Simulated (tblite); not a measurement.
C₃H₁₂AlN, charge +1, doublet, at a GFN2-xTB geometry (such geometries of metal compounds can be far from the true shape) (a state made from the parent by changing its charge; the spin is typed, not shown lowest); IPEA1-xTB run with tblite 0.6.0.

Input for tblite:
```
$ tblite run mol.xyz --method ipea1 --charge 1 --spin 1 --json tblite.json --no-restart

# file mol.xyz
17

Al     0.71248007     1.09016912     0.91644691
H      2.25969373     0.82567923     0.69263644
H      0.18420506     2.47416830     0.33101373
H      0.20126794     0.75331462     2.37901565
C      0.26072494     0.00591586    -1.57664093
N     -0.16411570    -0.30628281    -0.21346564
C     -1.59599639    -0.05935777    -0.05550945
C      0.19271918    -1.67193856     0.16349166
H     -0.30176675    -0.56899093    -2.31660251
H      1.32460460    -0.21096976    -1.69326515
H      0.10069949     1.07303420    -1.77269646
H     -1.90952416    -0.32466659     0.95631666
H     -2.18661000    -0.63525319    -0.77243197
H     -1.80159568     1.00615841    -0.21422831
H     -0.30454576    -2.40619877    -0.47498717
H      1.27265874    -1.80702686     0.07768064
H     -0.09720463    -1.85518484     1.19995045
```

### Question
Predict the main parts of the log of this tblite run.

### Answer

```
xTB calculator
 | screened Coulomb repulsion
 | Coulomb electrostatics
 |  * isotropic Klopman-Ohno-Mataga-Nishimoto electrostatics
 |  * onsite third-order electrostatics
 | DFT-D3(BJ) dispersion correction

halogen bonding energy    0.0000000000000E+00 Eh
repulsion energy          2.7267145908072E-01 Eh
dispersion energy        -6.6012554038220E-03 Eh
number of electrons       3.1000000000000E+01 e
integral cutoff           4.0000000000000E+01 bohr

------------------------------------------------------------
  cycle        total energy    energy error   density error
------------------------------------------------------------
      1     -18.54620951852  -1.8812280E+01   4.3625652E-01
      2     -18.56984785962  -2.3638341E-02   2.4144055E-01
      3     -18.52739051145   4.2457348E-02   1.8145506E-01
      4     -18.64070339839  -1.1331289E-01   7.6470748E-02
      5     -18.65723472810  -1.6531330E-02   5.4657832E-02
      6     -18.66943250494  -1.2197777E-02   2.9675469E-02
      7     -18.66802893711   1.4035678E-03   2.5998003E-02
      8     -18.67243568655  -4.4067494E-03   1.4852931E-02
      9     -18.67404898414  -1.6132976E-03   1.6315291E-03
     10     -18.67403250786   1.6476284E-05   1.8530629E-03
     11     -18.67406330320  -3.0795342E-05   2.2889190E-04
     12     -18.67406322770   7.5503170E-08   1.9932472E-04
     13     -18.67406350955  -2.8185153E-07   9.4999964E-05
     14     -18.67406354431  -3.4763900E-08   5.5838721E-05
     15     -18.67406341441   1.2990010E-07   1.3802275E-04
     16     -18.67406356243  -1.4802037E-07   2.6822452E-05
     17     -18.67406356769  -5.2615690E-09   9.4280338E-06
------------------------------------------------------------

electronic energy        -1.8940133771371E+01 Eh
total energy             -1.8674063567694E+01 Eh

Post processing:
 | Mayer-Wiberg bond orders

[Info] JSON dump of results written to 'tblite.json'
```
